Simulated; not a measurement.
Task: Species: the bohrium ion Bh2+. Configuration: [Hg] 5f14 6p4 6d4 7s1 7p2 (not the ground configuration). Calculated with a radial shooting solver on a logarithmic mesh with Libxc functionals: Dirac Kohn-Sham, RPBE, spin-unpolarised, spherical densities, point nucleus; open shells fill j = l - 1/2 first. Some entries of the table are withheld. Estimate them.

orbital  occ.  eigenvalue (eV)  <r> (bohr)  r(max) (bohr)
1s1/2       2        -170201.5     0.01063       0.005883
2s1/2       2        -33849.31     0.04373        0.03760
2p1/2       2        -32745.68     0.03450        0.02535
2p3/2       4        -24325.48     0.04706        0.03652
3s1/2       2        -8961.277         (1)         0.1077
3p1/2       2        -8470.059         (2)        0.09869
3p3/2       4        -6454.488         (3)         0.1204
3d3/2       4        -5745.639      0.1109        0.09143
3d5/2       6        -5383.502      0.1171        0.09686
4s1/2       2        -2506.811      0.2480         0.2386
4p1/2       2        -2278.251      0.2445         0.2337
4p3/2       4        -1714.776      0.2860         0.2740
4d3/2       4        -1374.937      0.2781         0.2601
4d5/2       6        -1280.109      0.2894         0.2707
4f5/2       6        -832.8875      0.2696         0.2230
4f7/2       8        -805.5554      0.2749         0.2276
5s1/2       2        -636.1651      0.4960         0.4792
5p1/2       2        -538.6808         (4)         0.4866
5p3/2       4        -383.9644         (5)         0.5642
5d3/2       4        -246.5019      0.6345         0.5885
5d5/2       6        -224.1891      0.6611         0.6113
6s1/2       2        -125.5753       1.044         0.9728
6p1/2       2         -93.2798       1.131          1.035
5f5/2       6         -66.4718      0.8137         0.6801
6p3/2       2         -64.1240       1.362          1.231
5f7/2       8         -62.3376      0.8341         0.6941
6d3/2       4         -28.5407       1.782            (6)
7s1/2       1         -26.4217       2.437          2.215
6d5/2       0         -26.1372       1.881            (7)
7p1/2       2         -18.9510       2.829            (8)
7p3/2       0         -14.8374       3.390            (9)

Result: 
(1) 3s1/2 <r> (bohr): 0.1153
(2) 3p1/2 <r> (bohr): 0.1074
(3) 3p3/2 <r> (bohr): 0.1297
(4) 5p1/2 <r> (bohr): 0.5078
(5) 5p3/2 <r> (bohr): 0.5921
(6) 6d3/2 r(max) (bohr): 1.510
(7) 6d5/2 r(max) (bohr): 1.591
(8) 7p1/2 r(max) (bohr): 2.530
(9) 7p3/2 r(max) (bohr): 3.029

Run time: the run behind this took 0.34 s of wall time on one thread (processor not recorded).
